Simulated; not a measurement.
Program: an electronic-structure code. Geometries: PBE0-D4/def2-TZVP. ΔE: electronic, gas phase. CCSD(T)/CBS is the MP2 limit (def2-TZVPP, def2-QZVPP) plus CCSD(T) − MP2 in def2-TZVPP, frozen cores. This one scheme is used for every species. DFT in def2-TZVPP. B3LYP here is the variant with VWN-RPA as its local correlation; programs differ in this. For Ge outer-core shells are correlated without core-valence functions, which leaves a few kJ/mol of doubt a bond. Scalar relativity is left out up to krypton. One conformer a species, not always the lowest.

Consider the hydrogenolysis of a Ge–O bond: `C[O][GeH]([OH])[F]` + H₂ → `[OH][GeH2][F]` + CH₃OH.

`C[O][GeH]([OH])[F]`:

Z-matrix (Å, degrees):
```
C
O 1 1.416
H 1 1.095 2 111.7
H 1 1.095 2 111.3 3 122.1
H 1 1.091 2 107.5 3 -119.1
Ge 2 1.746 1 120.6 3 -51.8
F 6 1.738 2 109.0 1 -65.2
O 6 1.758 2 110.5 1 48.8
H 6 1.520 2 108.4 1 174.9
H 8 0.961 6 112.0 2 -118.6
```

H₂:

Cartesian coordinates in Å:
```
H -0.310 0.146 0.148
H 0.310 -0.146 -0.148
```

`[OH][GeH2][F]`:

Cartesian coordinates in Å:
```
O -0.479 0.733 1.063
Ge 0.343 -0.120 -0.239
F -0.254 -1.752 -0.259
H -1.419 0.853 0.910
H -0.011 0.453 -1.618
H 1.820 -0.167 0.144
```

CH₃OH:

```xyz
6

C     0.328   -0.035    0.134
O    -1.080    0.016    0.149
H     0.653   -0.220    1.158
H     0.778    0.908   -0.201
H     0.710   -0.848   -0.497
H    -1.389    0.180   -0.744
```

| level | ΔE (kJ/mol) | difference from CCSD(T)/CBS |
| --- | --- | --- |
| PBE-D4 | 27.4 | -5.6 |
| PBE0-D4 | 24.7 | -8.3 |
| B2PLYP | 29.7 | -3.3 |
| PBE | 21.0 | -12.0 |
| r2SCAN | 33.5 | 0.5 |
| B3LYP | 20.9 | -12.1 |
| SCS-MP2/def2-TZVPP | 36.5 | 3.5 |
| MP2/def2-QZVPP | 39.4 | 6.4 |
| MP2/CBS(def2) | 38.8 | 5.8 |
| CCSD/CBS(def2) | 28.6 | -4.4 |
| CCSD(T)/CBS | 33.0 | 0 |

Largest T1 diagnostic among the species: 0.012.

In def2-TZVPP, CCSD(T) changes the Hartree–Fock value by +15.3 kJ/mol (the triples alone add +4.5 kJ/mol) and MP2 changes it by +21.0 kJ/mol. The D4 term adds +10.2 kJ/mol with B3LYP and +5.6 kJ/mol with PBE0; it sums over pairs of atoms, weighted by their polarisabilities, and B3LYP, whose exchange is more repulsive, gets the larger term.

CCSD(T)/CBS has its own doubt, a few kJ/mol and more with outer-core shells, so smaller differences from it don't rank the levels.

Wall-clock times of runs on species here (2 to 10 atoms): PBE-D4/def2-TZVPP single point (4 runs), 0.1 to 3.1 s each on 2 threads; PBE0-D4/def2-TZVPP single point (4 runs), 0.05 to 4 s each on 2 threads; CCSD(T)/def2-QZVPP single point (3 runs), 0.15 to 87 s each on 2 threads, plus one NVIDIA H100 GPU for one of the runs; MP2/def2-QZVPP single point, 7 s on one NVIDIA H100 GPU, with 2 threads; PBE0-D4/def2-TZVP relaxation (4 runs), 0.15 to 46 s each on 2 threads, plus one NVIDIA H100 GPU for one of the runs; PBE0-D4/def2-TZVP vibrational analysis (3 runs), 0.15 to 44 s each on 2 threads. The processor was AMD EPYC 7R13 (where recorded). Some hosts and some GPUs were shared, so the times are rough. The program was a development build.
